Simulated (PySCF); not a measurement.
**Unknowns**

Theoretical values (PySCF 2.14): spin–spin couplings from B3LYP/pcJ-1 (spin–dipole term left out of most H,H and C,H couplings), coordinates at the PBE0-D3(BJ)/def2-SVP level, PBE0/pcSseg-1 with gauge-including orbitals. No solvent, non-relativistic, rapidly exchanging positions averaged, a single conformation.

δ = σ(ref) − σ, references computed at the same level: TMS for $^{1}$H and $^{13}$C. Multiplet labels drop J under 1 Hz and among equivalent protons, and merge close values. Unscaled 3J(H,H) run several per cent high. Where no couplings were computed, multiplicities follow the n + 1 count of equivalent neighbours, and m marks all less simple cases (inequivalent or close neighbours, rings, F or P nearby). One-bond C–F couplings are unscaled and too large by tens of Hz. Couplings to H on boron are left out. Carbons bonded to boron are broad in practice. Shifts are as computed. Against solution values, carbons near 30 ppm lie about +2 ppm off and those near 130 ppm about +5 ppm. Of 1211 compounds with measured shifts, 218 miss one by over three times the rms of a fit or turn the order of signals round; such compounds aren't used in these exercises.

(1) C$_{3}$H$_{6}$F$_{2}$. $^{1}$H NMR (500 MHz, computed): δ 1.46 (t, J = 17.3 Hz, 6H). $^{13}$C{$^{1}$H} NMR (computed): δ 123.2 (C, t, J = 292.1 Hz), 26.2 (CH3, t, J = 29.2 Hz). Identify the compound.

(2) C$_{6}$H$_{5}$BO$_{2}$. $^{1}$H NMR (400 MHz, computed): δ 7.47 (m, 2H), 7.33 (m, 2H), 4.92 (br, 1H). $^{13}$C{$^{1}$H} NMR (computed): δ 153.1 (C), 128.3 (CH), 117.7 (CH). Identify the compound.

(3) C$_{7}$H$_{13}$NSi. $^{1}$H NMR (400 MHz, computed): δ 8.65 (q, 1H), 6.22 (br s, 1H), 5.93 (br s, 1H), 4.80 (s, 2H), 2.20 (d, 3H), 1.50 (m, 1H), 0.75 (m, 2H), 0.71 (m, 2H). $^{13}$C{$^{1}$H} NMR (computed): δ 184.5, 153.7, 137.0, 32.2, 23.6, 8.2. What is it?

Answers

(1) 2,2-difluoropropane. The formula gives 0 degrees of unsaturation. 2 carbon signals for 3 carbons: some carbons are equivalent by symmetry or fast rotation. Carbon types of the structure: 1 × C, 2 × CH3, which accounts for all hydrogens. δC 123.2: fully substituted sp3 carbon bonded to 2 F; 2 electronegative neighbours deshield it. δC 26.2: methyl carbon; aliphatic region, no heteroatom directly attached. δH 1.46: hydrogen on a methyl carbon.

This is the structure that produced the data.

(2) SMILES B1Oc2ccccc2O1. 3 carbon signals for 6 carbons: some carbons are equivalent by symmetry or fast rotation. Carbon types of the structure: 2 × C, 4 × CH, leaving 1 H on heteroatoms. δC 153.1: aromatic carbon bearing oxygen; an ipso carbon deshielded by its heteroatom. δC 128.3, 117.7: aromatic CH. δH 7.47, 7.33: hydrogen on an aromatic CH; aromatic region. δH 4.92: hydrogen on a boron bonded to 2 O, in a 5-membered ring.

This is the structure that produced the data.

(3) SMILES C=C([SiH2]/N=C/C)C1CC1. Rings plus π bonds: 3 (1 ring in the answer). 6 carbon signals for 7 carbons: some carbons are equivalent by symmetry or fast rotation. Carbon types of the structure: 1 × C, 2 × CH, 3 × CH2, 1 × CH3, leaving 2 H on heteroatoms. δC 184.5: C=N carbon. δC 153.7: fully substituted alkene carbon; an sp2 carbon of a C=C bond. δC 137.0: terminal =CH2 carbon; as expected for a trigonal carbon in a double bond. δH 8.65: hydrogen on a C=N carbon.

The data come from this structure; uniqueness wasn't tested.

Wall times: PBE0/pcSseg-1 NMR shielding (3 runs, 11 to 22 atoms), 6.3 to 83 s each; B3LYP/pcJ-1 indirect spin-spin coupling (2 runs, 11 to 14 atoms), 18 to 53 s each. They ran on one thread of Arm Neoverse N1 (where recorded). The times give a sense of scale, and aren't a controlled comparison. Some hosts were shared, so the times are rough.
